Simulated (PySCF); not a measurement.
Constitutional isomers with formula C2H5B. All species are isolated molecules in the gas phase. One relaxed conformer stands for each flexible species; it need not be the lowest. Strings in code marks are SMILES.

The HOMO from two functionals at the same geometries (B3LYP-D3(BJ)/def2-TZVP), both in PySCF: PBE-D3(BJ)/def2-TZVP and B3LYP-D3(BJ)/def2-TZVP. B3LYP has the VWN-RPA correlation part, as in Gaussian. 

```
species      PBE-D3(BJ)/def2-TZVP (eV)
-----------  -------------------------
`B=CC`                           -5.20
`BC=C`                           -7.47
`B1CC1`                          -6.14
```

Q: What does B3LYP-D3(BJ)/def2-TZVP give for each?

A: 
- `B=CC`: -6.07
- `BC=C`: -8.25
- `B1CC1`: -7.23
Over these rows, drawn at random from the members with no instability flagged (it was tested for open shells, ions and some series alone), PBE minus B3LYP-D3(BJ): mean +0.91 eV, from +0.78 eV to +1.08 eV.
